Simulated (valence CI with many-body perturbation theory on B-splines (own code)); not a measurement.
The numbers below are computed, except where a source is named.
## Rn LXIV in three bases

Level of theory: configuration interaction combined with many-body perturbation theory (CI+MBPT): five valence electrons over a frozen Dirac-Fock core [Ar], radial functions for each j: 7 s, 7 p, 8 d, 6 f, 4 g, 1 h, with the one-electron correlation potential Σ1 (screened to all orders), the two-electron term Σ2, the three-electron term Σ3, Breit, model QED; selected single and double excitations, second order for the rest, scaled by the run's own slope (own B-spline code, finite nucleus).

The last digits are not significant, and no measured levels were compared; by estimate large intervals hold to a few tenths of a per cent, small ones and those within an open d or f shell to about a per cent. Among the levels kept, up to 500 cm⁻¹ of a level comes from second order outside the variational space, and about a tenth of that is noise between levels of different J, which matters for small intervals. The list stops below the first excitations out of the core. Only levels of the ground parity were solved; by the run's estimate the other parity begins above the list, which can be wrong where configurations are misplaced.

The reference run has the lowest level (3d3/2^4 3d5/2) J=5/2 and an ionisation energy of 6964.26 eV. Its largest variational space holds 19996 state functions.

Levels are named by their leading jj configuration (3d3/2^4 stands for four electrons in 3d with j = 3/2), which in mixed levels can hold well under half, so a name can repeat and another be missing. Letters in brackets count levels of one name in rising energy.

Changed runs:
A. basis 6 s, 6 p, 5 d, 5 f, 1 g
B. basis 5 s, 5 p, 4 d, 4 f

Excitation energies of the reference run in cm⁻¹, and shifts in cm⁻¹:

```tsv
Level	Reference	A	B
(3d3/2^3 3d5/2^2) J=5/2 [a]	1047590	-272	-611
(3d3/2^3 3d5/2^2) J=7/2 [a]	1153780	-69	+174
(3d3/2^3 3d5/2^2) J=11/2	1159760	+18	+220
(3d3/2^3 3d5/2^2) J=3/2 [a]	1177850	-118	+73
(3d3/2^3 3d5/2^2) J=9/2	1222050	0	+621
(3d3/2^3 3d5/2^2) J=5/2 [b]	1265030	+32	+934
(3d3/2^3 3d5/2^2) J=7/2 [b]	1304790	+87	+1020
(3d3/2^3 3d5/2^2) J=1/2	1316120	-25	+945
(3d3/2^3 3d5/2^2) J=3/2 [b]	1494830	+174	+1516
(3d3/2^2 3d5/2^3) J=5/2 [a]	2189890	-367	-723
(3d3/2^2 3d5/2^3) J=11/2	2273430	-141	-18
(3d3/2^2 3d5/2^3) J=7/2 [a]	2276730	-233	-20
Ionisation energy (eV)	6964.26	-0.10	-0.21
```

Run times: 3 timed runs behind this needed 21 to 44 s of wall time each, on one thread of Arm Neoverse V1. The hosts were shared, so the times are rough.
